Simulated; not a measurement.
Calculated with an electronic-structure code (gas phase, PBE0-D4/def2-TZVP geometries, no zero-point term in ΔE). CBS: MP2 limit from def2 TZ/QZ plus the TZ coupled-cluster correction, frozen cores. DFT in def2-TZVPP. For Ge outer-core shells are correlated without core-valence functions, which leaves a few kJ/mol of doubt a bond. Scalar relativity is left out up to krypton. One conformer a species, not always the lowest.

Consider the redistribution: `[GeH3][Al]1[CH2][SiH2]1` + `[SiH3][SiH2]S` → `[CH2]1[AlH][SiH2]1` + `[SiH3][SiH2][S][GeH3]`.

`[GeH3][Al]1[CH2][SiH2]1`:

Z-matrix (Å, degrees):
```
Ge
Al 1 2.471
H 1 1.541 2 109.9
H 1 1.540 2 112.8 3 120.4
H 1 1.540 2 110.8 3 -118.5
C 2 1.959 1 142.3 3 -116.6
Si 2 2.335 1 165.5 3 57.8
H 6 1.097 2 110.3 1 -74.1
H 6 1.089 2 128.1 1 62.8
H 7 1.488 2 130.2 1 87.4
H 7 1.489 2 118.5 1 -77.1
```

`[SiH3][SiH2]S`:

```xyz
9

Si   -0.102    1.542   -0.131
Si    0.049   -0.781   -0.345
S     0.106   -1.563    1.650
H    -1.332    1.906    0.620
H    -0.155    2.162   -1.482
H     1.085    2.064    0.597
H    -1.123   -1.317   -1.090
H     1.276   -1.160   -1.096
H     0.197   -2.852    1.277
```

`[CH2]1[AlH][SiH2]1`:

Cartesian coordinates in Å:
```
C 0.507 -0.764 -0.026
Al -0.860 -0.057 -1.225
Si -0.069 0.904 0.741
H 0.105 -1.616 0.537
H 1.567 -0.933 -0.213
H -1.613 -0.372 -2.579
H 0.967 1.969 0.637
H -0.604 0.868 2.129
```

`[SiH3][SiH2][S][GeH3]`:

```xyz
12

Si    0.154   -2.017    0.576
Si    0.741    0.172    1.163
S    -0.875    1.539    0.843
Ge   -0.777    1.696   -1.376
H     1.292   -2.945    0.823
H    -1.013   -2.452    1.388
H    -0.209   -2.086   -0.864
H     1.941    0.611    0.397
H     1.048    0.246    2.616
H    -1.847    2.726   -1.756
H     0.623    2.173   -1.791
H    -1.078    0.336   -2.021
```

| level | ΔE (kJ/mol) |
| --- | --- |
| PBE-D4 | -4.8 |
| ωB97M-V | -14.8 |
| HF/def2-TZVPP | -16.9 |
| SCS-MP2/def2-TZVPP | -17.3 |
| CCSD(T)/def2-TZVPP | -10.0 |
| HF/def2-QZVPP | -17.3 |
| HF/CBS(def2) | -17.4 |
| CCSD/CBS(def2) | -10.8 |

Task: What does CCSD(T)/CBS give? (Best estimate.)

Result: the program gave: -11.4 kJ/mol. The listed levels differ from it by 6.6, -3.4, -5.5, -5.9, 1.4, -5.9, -6.0, 0.6 kJ/mol.

Largest T1 diagnostic among the species: 0.013.

The D4 term adds −9.2 kJ/mol with B3LYP and −5.0 kJ/mol with PBE0; it sums over pairs of atoms, weighted by their polarisabilities, and B3LYP, whose exchange is more repulsive, gets the larger term. From PBE to PBE0 (25 % exact exchange), in def2-TZVPP and without D4, ΔE moves by −4.0 kJ/mol.

B3LYP here is the variant with VWN-RPA as its local correlation; programs differ in this.

CCSD(T)/CBS has its own doubt, a few kJ/mol and more with outer-core shells, so smaller differences from it don't rank the levels.

Wall times of runs on species here (8 to 12 atoms): PBE-D4/def2-TZVPP single point (4 runs), 2.5 to 3.5 s each on 2 to 4 threads; PBE0-D4/def2-TZVPP single point (4 runs), 2.2 to 5.5 s each on 2 to 4 threads; wB97M-V/def2-TZVPP single point (4 runs), 11 to 18 s each on 2 to 4 threads; MP2/def2-QZVPP single point (4 runs), 14 to 37 s each on 2 to 4 threads; PBE0-D4/def2-TZVP vibrational analysis (2 runs), 74 s to 1.8 min each on 2 threads; CCSD(T)/def2-TZVPP single point (4 runs), 21 s to 5 min each on 2 to 4 threads. They ran on Arm Neoverse V1 or Arm Neoverse V2. The hosts were shared with other jobs. The program was a development build.
